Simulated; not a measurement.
MnN tetraethynylporphyrin (C28H12MnN5). The state is a singlet with charge 0. Geometry r2SCAN-D4/def2-SVP.

Cartesian coordinates in Å:
```
C -1.7299 -3.8048 -4.4233
C -1.3795 -3.0454 -3.5371
C -0.9704 -2.1558 -2.5028
C -0.8703 -0.7872 -2.8009
C -1.1341 -0.2489 -4.1066
C -0.9319 1.0970 -4.0176
C -0.5471 1.3616 -2.6589
N -0.5008 0.2024 -1.9203
C -0.2469 2.6491 -2.1852
C -0.3617 3.7457 -3.0867
C -0.4621 4.6830 -3.8590
C 0.1714 2.9059 -0.8696
C 0.5218 4.2180 -0.4006
C 0.8789 4.0777 0.9083
C 0.7413 2.6820 1.2204
N 0.3181 1.9669 0.1245
C 1.0267 2.1485 2.4877
C 1.4416 3.0384 3.5195
C 1.7960 3.8000 4.4023
C 0.9340 0.7789 2.7840
C 1.2674 0.2312 4.0698
C 1.0640 -1.1145 3.9810
C 0.6089 -1.3699 2.6423
N 0.5409 -0.2077 1.9102
C 0.2995 -2.6560 2.1711
C 0.4162 -3.7540 3.0709
C 0.5161 -4.6941 3.8396
C -0.1067 -2.9143 0.8519
C -0.3820 -4.2364 0.3613
C -0.7378 -4.0964 -0.9480
C -0.6747 -2.6907 -1.2386
N -0.2776 -1.9721 -0.1351
H -2.0407 -4.4736 -5.2045
H -1.4290 -0.8421 -4.9697
H -1.0232 1.8563 -4.7915
H -0.5518 5.5091 -4.5400
H 0.4981 5.1181 -1.0113
H 1.2133 4.8372 1.6121
H 2.1075 4.4716 5.1808
H 1.6173 0.8166 4.9175
H 1.2094 -1.8807 4.7397
H 0.6024 -5.5229 4.5178
H -0.3012 -5.1439 0.9559
H -1.0142 -4.8637 -1.6682
Mn -0.3534 0.0468 0.1017
N -1.7641 0.2333 0.5052
```

The 6-31G sets use Cartesian d functions. B3LYP takes the VWN-RPA correlation. Single mean-field runs in def2-SVP, def2-mTZVP are fitted with def2-universal-jkfit. The restricted singlet is unstable towards broken spin symmetry in Hartree–Fock (as tested in another run); at PBE-D4/def2-SVP, r2SCAN-D4/def2-SVP, r2SCAN-D4/def2-mTZVP, B3LYP-D4/6-31G and others this wasn't settled.

Question: Estimate the orbital energies around the gap (eV) with PBE-D4/def2-SVP, r2SCAN-D4/def2-SVP, r2SCAN-D4/def2-mTZVP, B3LYP-D4/6-31G, CAM-B3LYP-D4/def2-SVP.

Answer: 
| orbital | PBE-D4/def2-SVP | r2SCAN-D4/def2-SVP | r2SCAN-D4/def2-mTZVP | B3LYP-D4/6-31G | CAM-B3LYP-D4/def2-SVP |
| --- | --- | --- | --- | --- | --- |
| HOMO−9 | -6.69 | -6.97 | -6.97 | -7.42 | -9.12 |
| HOMO−8 | -6.62 | -6.91 | -6.90 | -7.31 | -9.06 |
| HOMO−7 | -6.54 | -6.81 | -6.80 | -7.19 | -8.87 |
| HOMO−6 | -6.54 | -6.81 | -6.80 | -7.19 | -8.84 |
| HOMO−5 | -6.32 | -6.60 | -6.58 | -6.99 | -8.84 |
| HOMO−4 | -6.11 | -6.36 | -6.35 | -6.75 | -8.70 |
| HOMO−3 | -6.11 | -6.36 | -6.35 | -6.75 | -8.40 |
| HOMO−2 | -5.41 | -5.58 | -5.56 | -6.48 | -8.40 |
| HOMO−1 | -5.11 | -5.29 | -5.30 | -5.68 | -6.73 |
| HOMO | -4.49 | -5.10 | -5.14 | -5.36 | -6.53 |
| LUMO | -3.42 | -3.47 | -3.48 | -2.76 | -2.18 |
| LUMO+1 | -3.42 | -3.47 | -3.48 | -2.76 | -2.18 |
| LUMO+2 | -2.30 | -2.26 | -2.34 | -1.37 | -0.38 |
| LUMO+3 | -2.19 | -2.26 | -2.34 | -1.20 | 0.05 |
| LUMO+4 | -2.19 | -2.26 | -2.27 | -1.20 | 0.06 |
| LUMO+5 | -1.92 | -1.80 | -1.86 | -0.47 | 0.65 |

Wall-clock times with 46 atoms in the input: PBE-D4/def2-SVP single point, 6 s; B3LYP-D4/6-31G single point, 9.5 s; r2SCAN-D4/def2-mTZVP single point, 9.5 s; CAM-B3LYP-D4/def2-SVP single point, 10 s; r2SCAN-D4/def2-SVP single point, 11 s. They ran on one NVIDIA H100 GPU, with 2 threads of AMD EPYC 7R13. Launch command: `dft run in.yaml --threads 2 --pin off --events-out ev --progress --plain --max-ram 22528MiB --backend cuda --devices 0, --max-vram 18GiB`. The times give a sense of scale, and aren't a controlled comparison. The hosts and some GPUs were shared, and the program was a development build.
